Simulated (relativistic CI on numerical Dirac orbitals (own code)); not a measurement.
# Line list: Electric-dipole lines, Cm XXXVIII

These numbers are calculated, not measured: Dirac-Coulomb-Breit CI, KLI orbitals optimised for each configuration, QED by a radiative potential, unscaled Slater integrals (own radial code, finite nucleus).

CI space (outside the closed core [Ar] 3d10): 4s²4p⁶4d¹⁰4f¹³, 4s²4p⁶4d¹⁰4f¹²5s, 4s²4p⁶4d⁹4f¹⁴, 4s²4p⁶4d¹⁰4f¹¹5s², 4s²4p⁶4d¹⁰4f¹²5p, 4s²4p⁶4d¹⁰4f¹¹5s5p, 4s²4p⁵4d¹⁰4f¹⁴, 4s²4p⁶4d¹⁰4f¹²5d, 4s²4p⁶4d¹⁰4f¹¹5p², 4s²4p⁶4d¹⁰4f¹¹5s5d, 4s²4p⁶4d⁹4f¹²5s², 4s4p⁶4d¹⁰4f¹⁴, 4s²4p⁶4d⁸4f¹⁴5s, 4s²4p⁶4d⁹4f¹³5p, 4s²4p⁶4d¹⁰4f¹²6s, 4s²4p⁶4d¹⁰4f¹²5g. Levels of other configurations are missing.

| λ vac (nm) | Lower | Upper | A (s⁻¹) | log gf | S velocity/length |
| --- | --- | --- | --- | --- | --- |
| 2.8786 | 4s²4p⁶4d¹⁰4f¹³ ²F°5/2 [2] | 4s²4p⁶4d⁹4f¹⁴ ²D3/2 [96] | 3.91e+12 | 0.29 | 0.78 |
| 3.1816 | 4s²4p⁶4d¹⁰4f¹³ ²F°7/2 [1] | 4s²4p⁶4d⁹4f¹⁴ ²D5/2 [51] | 2.85e+12 | 0.41 | 0.76 |
| 5.5471 | 4s²4p⁶4d¹⁰4f¹²5p ⁴I°11/2 [33] | 4s²4p⁶4d¹⁰4f¹²5d ⁴K13/2 [163] | 1.19e+12 | 0.89 | 1.03 |
| 5.5548 | 4s²4p⁶4d¹⁰4f¹²5p ²I°13/2 [28] | 4s²4p⁶4d¹⁰4f¹²5d ²K15/2 [140] | 1.28e+12 | 0.98 | 1.03 |
| 6.7269 | 4s²4p⁶4d¹⁰4f¹²5s ⁴H13/2 [3] | 4s²4p⁶4d¹⁰4f¹²5p ⁴H°13/2 [55] | 4.27e+11 | 0.61 | 0.98 |
| 6.7436 | 4s²4p⁶4d¹⁰4f¹²5s ⁴F9/2 [5] | 4s²4p⁶4d¹⁰4f¹²5p ⁴G°11/2 [59] | 3.63e+11 | 0.47 | 1.04 |
| 6.7486 | 4s²4p⁶4d¹⁰4f¹²5s ²D5/2 [7] | 4s²4p⁶4d¹⁰4f¹²5p ²F°7/2 [62] | 5.97e+11 | 0.51 | 1.02 |
| 6.7891 | 4s²4p⁶4d¹⁰4f¹²5s ²H11/2 [4] | 4s²4p⁶4d¹⁰4f¹²5p ⁴H°13/2 [55] | 2.45e+11 | 0.37 | 1.06 |
| 6.8007 | 4s²4p⁶4d¹⁰4f¹²5s ⁴F9/2 [5] | 4s²4p⁶4d¹⁰4f¹²5p ²G°9/2 [56] | 3.65e+11 | 0.40 | 1.01 |
| 6.8037 | 4s²4p⁶4d¹⁰4f¹²5s ²F7/2 [6] | 4s²4p⁶4d¹⁰4f¹²5p ²F°5/2 [58] | 6.41e+11 | 0.43 | 0.97 |
| 6.8228 | 4s²4p⁶4d¹⁰4f¹²5s ²G9/2 [12] | 4s²4p⁶4d¹⁰4f¹²5p ²I°11/2 [68] | 5.02e+11 | 0.62 | 1.06 |
| 6.8233 | 4s²4p⁶4d¹⁰4f¹²5s ²F7/2 [6] | 4s²4p⁶4d¹⁰4f¹²5p ²F°7/2 [57] | 4.40e+11 | 0.39 | 1.00 |
| 6.8453 | 4s²4p⁶4d¹⁰4f¹²5s ²H9/2 [23] | 4s²4p⁶4d¹⁰4f¹²5p ²I°11/2 [89] | 6.35e+11 | 0.73 | 1.07 |
| 6.8493 | 4s²4p⁶4d¹⁰4f¹²5s ⁴H13/2 [3] | 4s²4p⁶4d¹⁰4f¹²5p ⁴I°15/2 [52] | 6.45e+11 | 0.86 | 1.08 |
| 6.8536 | 4s²4p⁶4d¹⁰4f¹²5s ²H11/2 [4] | 4s²4p⁶4d¹⁰4f¹²5p ²G°9/2 [54] | 6.14e+11 | 0.64 | 0.97 |
| 6.8547 | 4s²4p⁶4d¹⁰4f¹²5s ⁴H11/2 [10] | 4s²4p⁶4d¹⁰4f¹²5p ⁴I°13/2 [65] | 6.39e+11 | 0.80 | 1.07 |
| 6.8552 | 4s²4p⁶4d¹⁰4f¹²5s ²H11/2 [4] | 4s²4p⁶4d¹⁰4f¹²5p ⁴G°11/2 [53] | 2.66e+11 | 0.35 | 0.99 |
| 6.8643 | 4s²4p⁶4d¹⁰4f¹²5s ⁴H9/2 [9] | 4s²4p⁶4d¹⁰4f¹²5p ⁴G°7/2 [64] | 5.24e+11 | 0.47 | 0.98 |
| 6.8677 | 4s²4p⁶4d¹⁰4f¹²5s ⁴F9/2 [5] | 4s²4p⁶4d¹⁰4f¹²5p ⁴G°11/2 [53] | 2.93e+11 | 0.40 | 1.06 |
| 6.8914 | 4s²4p⁶4d¹⁰4f¹²5s ²I13/2 [18] | 4s²4p⁶4d¹⁰4f¹²5p ²K°15/2 [79] | 6.35e+11 | 0.86 | 1.09 |

Terms are leading LS components. Brackets give the number of a level in order of energy, since labels repeat. The list gives strong lines, with weight on those to low levels, among the lowest 200 of 2491 levels, so that lines to higher ones, which can be the strongest, are missing. Levels whose partners in the same complex of configurations lie outside the list can be far off, and so can their lines. Rates are taken at the computed energies, electric ones in the length gauge. A velocity-to-length ratio far from 1 marks an uncertain rate.

At this charge energies of transitions that change n are usually good to better than 1 %, and those within a shell (Δn = 0) to a few per cent.

(1) From the table, what is the radiative lifetime of 4s²4p⁶4d¹⁰4f¹²5p ⁴H°13/2?

Results:

(1) The listed rates from this level add up to about 6.72e+11 s⁻¹, 100 % of its decay; with all channels τ = 1.48e-12 s.

LS names give the leading component of a level, which can be under half, so a name can repeat, a term be missing and a line seem to break the LS rules.

Run time: the run behind this took 1.4 s (wall time) on one thread (processor not recorded).
